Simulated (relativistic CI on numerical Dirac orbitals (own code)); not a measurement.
# What each ingredient does to the levels of Bk⁸⁶⁺

Base calculation: Dirac-Coulomb-Breit CI, separate exchange-only KLI orbitals for each configuration, model QED (radiative potential, 1s self-energy scaled to tabulated hydrogen-like ionisation energies), unscaled Slater integrals.

Configurations in the expansion (outside the closed core [Ne]): 3s, 3p, 3d, 4s, 4p, 4d, 4f, 5s, 5p, 5d, 5f, 5g, 6s, 6p, 6d. Levels of other configurations are missing.

Variants: (1) QED terms removed. Shifts of the energy above 3s 2S_1/2, in eV, for the lowest level and the first level of each name with at least 55 % of one term (blank where a level changes its place among those of its configuration and J or its character, or is not in the variant):

```tsv
Level	Base	Δ(1)
3s 2S_1/2	0.0	0.0
3p 2P°_1/2	250.8	+12.5
3p 2P°_3/2	1663.0	+12.3
3d 2D_3/2	1923.9	+15.5
3d 2D_5/2	2216.4	+14.9
4s 2S_1/2	6418.6	+9.1
4p 2P°_1/2	6520.7	+14.2
4p 2P°_3/2	7098.4	+14.0
4d 2D_3/2	7197.1	+15.3
4d 2D_5/2	7323.4	+15.1
4f 2F°_5/2	7371.4	+15.4
4f 2F°_7/2	7427.3	+15.3
5s 2S_1/2	9247.0	+12.3
5p 2P°_1/2	9297.6	+14.7
5p 2P°_3/2	9587.1	+14.7
5d 2D_3/2	9635.2	+15.3
5d 2D_5/2	9700.3	+15.2
5f 2F°_5/2	9724.3	+15.4
5f 2F°_7/2	9753.1	+15.3
5g 2G_7/2	9756.3	+15.3
5g 2G_9/2	9773.2	+15.3
6s 2S_1/2	10733.5	+13.6
```

At this charge energies of transitions that change n are usually good to better than 1 %, and those within a shell (Δn = 0) to a few per cent.

Ionisation energy from the two ground configurations alone: base 13909.2 eV; QED terms removed 13924.6 eV. The NIST ASD value (theoretical) is 13910 eV.

Cost: of two timed runs behind this, the shorter took 0.18 s of wall time and the longer 0.41 s, on one thread (processor not recorded).
